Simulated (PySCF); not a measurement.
## Optical rotation: `CO[C@H]1C[C@@H](C)[S@@]1=O`, C5H10O2S

Geometry:
```csv
atom,x (Å),y (Å),z (Å)
C1,2.877,-0.203,0.399
O2,1.819,-0.804,-0.311
C3,0.839,0.092,-0.687
C4,-0.390,-0.546,-1.317
C5,-1.429,0.333,-0.624
C6,-2.679,-0.344,-0.117
S7,-0.209,0.831,0.718
O8,-0.036,2.285,0.703
H9,2.508,0.277,1.313
H10,3.385,0.550,-0.214
H11,3.573,-0.999,0.653
H12,1.238,0.950,-1.245
H13,-0.462,-1.580,-0.981
H14,-0.410,-0.528,-2.406
H15,-1.654,1.236,-1.192
H16,-2.421,-1.191,0.516
H17,-3.280,-0.707,-0.949
H18,-3.279,0.353,0.464
```

Computed, not measured: TDDFT CAM-B3LYP/def2-SVPD circular dichroism and optical rotation, one conformer, gas phase (PySCF 2.14.0). Geometry: GFN2-xTB.

The molecule is flexible and this is one conformer; a measurement averages over conformers.

Stereocentres: C3 R, C5 R, S7 S.

(1) What is the specific rotation at 633, 589.3, 546, 436, 405, 365, 355 nm?

(2) And for the mirror image at 589.3 nm?

(3) What is the molar rotation [Φ] = [α]·M/100 of the geometry above at 589.3 nm?

## Answers

(1) [α] in deg dm⁻¹ (g/mL)⁻¹:
| λ (nm) | origin-invariant length gauge | modified velocity gauge | length gauge (centre of mass) | isotropic polarisability (au) |
| --- | --- | --- | --- | --- |
| 633 | -178.8 | -189.8 | -177.7 | 89.8 |
| 589.3 | -210.1 | -223.2 | -208.8 | 90.2 |
| 546 | -250.4 | -266.4 | -248.8 | 90.6 |
| 436 | -432.3 | -462.6 | -429.5 | 92.5 |
| 405 | -524.1 | -562.6 | -520.6 | 93.3 |
| 365 | -699.5 | -755.3 | -694.4 | 94.9 |
| 355 | -758.8 | -821.1 | -753.1 | 95.4 |

(2) +210.1 deg dm⁻¹ (g/mL)⁻¹ (origin-invariant length gauge): the same size and the opposite sign.

(3) With M = 134.19 g/mol, -281.9 deg cm² dmol⁻¹ (origin-invariant length gauge).

The first excitation lies at 5.19 eV (239 nm) with R = +0.1 × 10⁻⁴⁰ esu² cm² (velocity form).

Cost: the PySCF run behind this (18 atoms in its input) took 2.3 min (wall time) on one thread of Intel Xeon Platinum 8259CL, with a peak memory of 1.1 GiB. The host was shared with other jobs, which can slow a run.
